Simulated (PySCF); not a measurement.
C4H10S, triplet, at the geometry of the source list (a higher spin typed on purpose: for a closed-shell molecule this is an excited state), with bond 14-5 at 1.4 times its length; SA2-CASSCF(4,5)/6-31G (PySCF).

PySCF was given this input:
```python
from pyscf import gto, scf, mcscf
import numpy

mol = gto.Mole()
mol.atom = '''
    C     2.566700   -0.114600    0.115200
    C     1.115100    0.178600   -0.209900
    S     0.052400   -0.295100    1.205000
    C    -1.547600    0.384300    0.650400
    C    -2.168400   -0.405800   -0.485600
    H     2.878200    0.444300    0.994300
    H     3.201300    0.163000   -0.723700
    H     2.699400   -1.174600    0.320000
    H     0.959200    1.243500   -0.390300
    H     0.790800   -0.391600   -1.081000
    H    -1.385200    1.427400    0.374600
    H    -2.179800    0.347000    1.537400
    H    -2.272800   -1.450900   -0.204200
    H    -1.311040   -0.326420   -1.742100
    H    -3.153300   -0.006200   -0.719100
'''
mol.basis = '6-31g'
mol.charge = 0
mol.spin = 2
mol.verbose = 4
mol.build()

mf = scf.ROHF(mol)
mf.kernel()
mc = mcscf.CASSCF(mf, 5, 4)
mc.fix_spin_(ss=2.0)
mc = mc.state_average_([0.5, 0.5])
mc.kernel()
```

The log (banner, timings and long lists left out):

```
PySCF version 2.14.0

[INPUT] verbose = 4
[INPUT] num. atoms = 15
[INPUT] num. electrons = 50
[INPUT] charge = 0
[INPUT] spin (= nelec alpha-beta = 2S) = 2
[INPUT] symmetry False subgroup None
[INPUT] Mole.unit = angstrom
[INPUT] Symbol           X                Y                Z      unit          X                Y                Z       unit  Magmom
[INPUT]  1 C      2.566700000000  -0.114600000000   0.115200000000 AA    4.850360043921  -0.216562613875   0.217696449550 Bohr   0.0
[INPUT]  2 C      1.115100000000   0.178600000000  -0.209900000000 AA    2.107233601503   0.337505085847  -0.396653513546 Bohr   0.0
[INPUT]  3 S      0.052400000000  -0.295100000000   1.205000000000 AA    0.099021648927  -0.557658179359   2.277119980101 Bohr   0.0
[INPUT]  4 C     -1.547600000000   0.384300000000   0.650400000000 AA   -2.924540150377   0.726221749670   1.229077871417 Bohr   0.0
[INPUT]  5 C     -2.168400000000  -0.405800000000  -0.485600000000 AA   -4.097682128507  -0.766850861349  -0.917651006089 Bohr   0.0
[INPUT]  6 H      2.878200000000   0.444300000000   0.994300000000 AA    5.439009731723   0.839605317144   1.878954685655 Bohr   0.0
[INPUT]  7 H      3.201300000000   0.163000000000  -0.723700000000 AA    6.049580242570   0.308025358304  -1.367594796348 Bohr   0.0
[INPUT]  8 H      2.699400000000  -1.174600000000   0.320000000000 AA    5.101126700651  -2.219672305914   0.604712359861 Bohr   0.0
[INPUT]  9 H      0.959200000000   1.243500000000  -0.390300000000 AA    1.812625298683   2.349874435897  -0.737560106418 Bohr   0.0
[INPUT] 10 H      0.790800000000  -0.391600000000  -1.081000000000 AA    1.494395419306  -0.740016750380  -2.042793940655 Bohr   0.0
[INPUT] 11 H     -1.385200000000   1.427400000000   0.374600000000 AA   -2.617648627748   2.697395070204   0.707891406262 Bohr   0.0
[INPUT] 12 H     -2.179800000000   0.347000000000   1.537400000000 AA   -4.119225006327   0.655734965224   2.905264943906 Bohr   0.0
[INPUT] 13 H     -2.272800000000  -1.450900000000  -0.204200000000 AA   -4.294969535911  -2.741803634131  -0.385882074636 Bohr   0.0
[INPUT] 14 H     -1.311040000000  -0.326420000000  -1.742100000000 AA   -2.477506538350  -0.616844401581  -3.292091881605 Bohr   0.0
[INPUT] 15 H     -3.153300000000  -0.006200000000  -0.719100000000 AA   -5.958873388591  -0.011716301972  -1.358902056175 Bohr   0.0

nuclear repulsion = 234.934886133419
number of shells = 47
number of NR pGTOs = 174
number of NR cGTOs = 69
basis = 6-31g
ecp = {}

******** <class 'pyscf.scf.rohf.ROHF'> ********
method = ROHF
initial guess = minao
damping factor = 0
level_shift factor = 0
DIIS = <class 'pyscf.scf.diis.CDIIS'>
diis_start_cycle = 1
diis_space = 8
diis_damp = 0
SCF conv_tol = 1e-09
SCF conv_tol_grad = None
SCF max_cycles = 50
direct_scf = True
direct_scf_tol = 1e-13
num. doubly occ = 24  num. singly occ = 2
Set gradient conv threshold to 3.16228e-05
init E= -555.178163046078
  HOMO = 0.083443553117226  LUMO = 0.0954612489972659  gap/eV = 0.32702
cycle= 1 E= -554.300360219648  delta_E= 0.878  |g|= 0.427  |ddm|= 3.82

WARN: HOMO 0.116636827080011 >= LUMO 0.0830062819844137

cycle= 2 E= -554.267755696882  delta_E= 0.0326  |g|= 0.439  |ddm|=  4.1
  HOMO = 0.0749720904676268  LUMO = 0.15835823373763  gap/eV = 2.26905
cycle= 3 E= -554.375734870351  delta_E= -0.108  |g|= 0.191  |ddm|= 3.38
  HOMO = 0.0984074181754091  LUMO = 0.152428156126162  gap/eV = 1.46998
cycle= 4 E= -554.387641191434  delta_E= -0.0119  |g|= 0.0839  |ddm|= 0.261
  HOMO = 0.100829362135648  LUMO = 0.14603151002985  gap/eV = 1.23001
cycle= 5 E= -554.392278470028  delta_E= -0.00464  |g|= 0.0595  |ddm|= 0.275
  HOMO = 0.10765704637676  LUMO = 0.14146954155403  gap/eV = 0.92008
cycle= 6 E= -554.394955093494  delta_E= -0.00268  |g|= 0.0217  |ddm|= 0.174
  HOMO = 0.10680337768151  LUMO = 0.140114296065802  gap/eV = 0.90644
cycle= 7 E= -554.395373809961  delta_E= -0.000419  |g|= 0.00535  |ddm|= 0.13
  HOMO = 0.107689806779066  LUMO = 0.139880533244942  gap/eV = 0.87595
cycle= 8 E= -554.395407095109  delta_E= -3.33e-05  |g|= 0.00197  |ddm|= 0.0439
  HOMO = 0.108219845496704  LUMO = 0.139753711715396  gap/eV = 0.85808
cycle= 9 E= -554.3954140206  delta_E= -6.93e-06  |g|= 0.00113  |ddm|= 0.0297
  HOMO = 0.108592127241483  LUMO = 0.139601895043342  gap/eV = 0.84382
cycle= 10 E= -554.395419886641  delta_E= -5.87e-06  |g|= 0.00128  |ddm|= 0.0447
  HOMO = 0.108992399443462  LUMO = 0.13939484597326  gap/eV = 0.82729
cycle= 11 E= -554.395422580468  delta_E= -2.69e-06  |g|= 0.000636  |ddm|= 0.0212
  HOMO = 0.109465899295357  LUMO = 0.139176931986567  gap/eV = 0.80848
cycle= 12 E= -554.395426269468  delta_E= -3.69e-06  |g|= 0.000556  |ddm|= 0.0549
  HOMO = 0.110002666291579  LUMO = 0.13891918661899  gap/eV = 0.78686
cycle= 13 E= -554.395427322972  delta_E= -1.05e-06  |g|= 8.88e-05  |ddm|= 0.0434
  HOMO = 0.109954686332989  LUMO = 0.138941217538771  gap/eV = 0.78876
cycle= 14 E= -554.395427332715  delta_E= -9.74e-09  |g|= 3.06e-05  |ddm|= 0.00419
  HOMO = 0.109971166498574  LUMO = 0.138932860697233  gap/eV = 0.78809
cycle= 15 E= -554.395427336351  delta_E= -3.64e-09  |g|= 1.56e-05  |ddm|= 0.00222
  HOMO = 0.109976766437467  LUMO = 0.138930296575834  gap/eV = 0.78787
cycle= 16 E= -554.395427336662  delta_E= -3.1e-10  |g|= 5.06e-06  |ddm|= 0.000277
  HOMO = 0.10997760058606  LUMO = 0.138930011861438  gap/eV = 0.78784
Extra cycle  E= -554.395427336695  delta_E= -3.31e-11  |g|= 2.21e-06  |ddm|= 3.31e-05
converged SCF energy = -554.395427336695

******** <class 'pyscf.mcscf.addons.StateAverageCASSCF'> ********
CAS (3e+1e, 5o), ncore = 23, nvir = 41
max_cycle_macro = 50
max_cycle_micro = 4
conv_tol = 1e-07
conv_tol_grad = None
orbital rotation max_stepsize = 0.02
orbital rotation threshold for CI restart = 0.01
augmented hessian ah_max_cycle = 30
augmented hessian ah_conv_tol = 1e-12
augmented hessian ah_linear dependence = 1e-14
augmented hessian ah_level shift = 1e-08
augmented hessian ah_start_tol = 2.5
augmented hessian ah_start_cycle = 3
augmented hessian ah_grad_trust_region = 3
kf_trust_region = 3
kf_interval = 4
ci_response_space = 4
ci_grad_trust_region = 3
with_dep4 0
natorb = False
canonicalization = True
sorting_mo_energy = False
ao2mo_level = 2
internal_rotation = False
******** <class 'pyscf.mcscf.addons.StateAverageSpinPenaltyFCISolver'> ********
max. cycles = 50
conv_tol = 1e-08
davidson only = True
linear dependence = 1e-12
level shift = 0.001
max iter space = 12
nroots = 2
pspace_size = 400
spin = None
State-average over 2 states with weights [0.5, 0.5]
CASCI E = -554.387865637784  S^2 = 2.0000000
Set conv_tol_grad to 0.000316228
macro iter   1 ( 21 JK    4 micro), CASSCF E = -554.415910883294  dE = -2.80452455e-02  S^2 = 2.0000000
               |grad[o]|=0.161  |ddm|=0.155  |maxRot[o]|=0.267
macro iter   2 ( 17 JK    4 micro), CASSCF E = -554.445252195939  dE = -2.93413126e-02  S^2 = 2.0000000
               |grad[o]|=0.0881  |ddm|=0.705  |maxRot[o]|=0.0618
macro iter   3 ( 18 JK    4 micro), CASSCF E = -554.447190359099  dE = -1.93816316e-03  S^2 = 2.0000000
               |grad[o]|=0.0205  |ddm|=0.00887  |maxRot[o]|=0.221
macro iter   4 ( 20 JK    4 micro), CASSCF E = -554.448242113870  dE = -1.05175477e-03  S^2 = 2.0000000
               |grad[o]|=0.00293  |ddm|=0.00477  |maxRot[o]|=0.278
macro iter   5 ( 21 JK    4 micro), CASSCF E = -554.448266324937  dE = -2.42110676e-05  S^2 = 2.0000000
               |grad[o]|=0.00136  |ddm|=0.00123  |maxRot[o]|=0.0429
macro iter   6 (  6 JK    1 micro), CASSCF E = -554.448266372452  dE = -4.75146180e-08  S^2 = 2.0000000
               |grad[o]|=5.38e-05  |ddm|=5.59e-05  |maxRot[o]|=0.00117
1-step CASSCF converged in   6 macro (103 JK  21 micro) steps
CASSCF canonicalization
Density matrix diagonal elements [1.45595782 1.49873778 0.5018094  0.48235151 0.06114349]
CASSCF energy = -554.448266372452
CASCI E = -554.448266372452  E(CI) = -3.02175333061382  S^2 = 2.0000000
CASCI state-averaged energy = -554.448266372452
CASCI energy for each state
  State 0 weight 0.5  E = -554.448607964095 S^2 = 2.0000000
  State 1 weight 0.5  E = -554.447924780808 S^2 = 2.0000000
```
